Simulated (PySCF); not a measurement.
Ga(F)2(OH)(AsH3) (AsF₂GaH₄O), SMILES [AsH3].[OH][Ga]([F])[F] (of its parts, which are bonded in the computed structure), neutral, multiplicity 1.

Geometry: PBE0-D3(BJ)/def2-SVP. The values are those of a single conformer.

The numbers are results of PBE0-D3(BJ)/def2-SVP in PySCF 2.14.0, not measurements.

Frequencies are harmonic and unscaled.

Computed harmonic wavenumbers and intensities:
```json
[
 {"mode": "1", "ν (cm⁻¹)": "50", "IR (km/mol)": "1.2", "moving atoms (share of kinetic energy)": "F 73 %, Ga 8 %, H 8 %, As 8 %"},
 {"mode": "2", "ν (cm⁻¹)": "54", "IR (km/mol)": "0.7", "moving atoms (share of kinetic energy)": "O 43 %, F 30 %, H 10 %, As 8 %"},
 {"mode": "3", "ν (cm⁻¹)": "81", "IR (km/mol)": "0.0", "moving atoms (share of kinetic energy)": "H 96 %"},
 {"mode": "4", "ν (cm⁻¹)": "146", "IR (km/mol)": "1.4", "moving atoms (share of kinetic energy)": "As 56 %, F 15 %, Ga 15 %, O 10 %"},
 {"mode": "5", "ν (cm⁻¹)": "172", "IR (km/mol)": "18.7", "moving atoms (share of kinetic energy)": "O 44 %, F 31 %, Ga 14 %, H 11 %"},
 {"mode": "6", "ν (cm⁻¹)": "181", "IR (km/mol)": "18.5", "moving atoms (share of kinetic energy)": "F 76 %, Ga 14 %"},
 {"mode": "7", "ν (cm⁻¹)": "205", "IR (km/mol)": "75.6", "moving atoms (share of kinetic energy)": "Ga 43 %, F 31 %, O 14 %, H 12 %"},
 {"mode": "8", "ν (cm⁻¹)": "256", "IR (km/mol)": "142.6", "moving atoms (share of kinetic energy)": "H 80 %"},
 {"mode": "9", "ν (cm⁻¹)": "325", "IR (km/mol)": "6.9", "moving atoms (share of kinetic energy)": "H 87 %"},
 {"mode": "10", "ν (cm⁻¹)": "334", "IR (km/mol)": "2.1", "moving atoms (share of kinetic energy)": "H 86 %"},
 {"mode": "11", "ν (cm⁻¹)": "644", "IR (km/mol)": "32.7", "moving atoms (share of kinetic energy)": "F 71 %, O 26 %"},
 {"mode": "12", "ν (cm⁻¹)": "715", "IR (km/mol)": "64.5", "moving atoms (share of kinetic energy)": "F 72 %, Ga 26 %"},
 {"mode": "13", "ν (cm⁻¹)": "733", "IR (km/mol)": "110.1", "moving atoms (share of kinetic energy)": "O 56 %, Ga 26 %, F 18 %"},
 {"mode": "14", "ν (cm⁻¹)": "827", "IR (km/mol)": "74.8", "moving atoms (share of kinetic energy)": "H 90 %"},
 {"mode": "15", "ν (cm⁻¹)": "902", "IR (km/mol)": "58.8", "moving atoms (share of kinetic energy)": "H 96 %"},
 {"mode": "16", "ν (cm⁻¹)": "1014", "IR (km/mol)": "7.9", "moving atoms (share of kinetic energy)": "H 99 %"},
 {"mode": "17", "ν (cm⁻¹)": "1014", "IR (km/mol)": "8.6", "moving atoms (share of kinetic energy)": "H 99 %"},
 {"mode": "18", "ν (cm⁻¹)": "2305", "IR (km/mol)": "35.6", "moving atoms (share of kinetic energy)": "H 99 %"},
 {"mode": "19", "ν (cm⁻¹)": "2328", "IR (km/mol)": "25.6", "moving atoms (share of kinetic energy)": "H 99 %"},
 {"mode": "20", "ν (cm⁻¹)": "2333", "IR (km/mol)": "22.0", "moving atoms (share of kinetic energy)": "H 99 %"},
 {"mode": "21", "ν (cm⁻¹)": "3912", "IR (km/mol)": "77.6", "moving atoms (share of kinetic energy)": "H 94 %"}
]
```
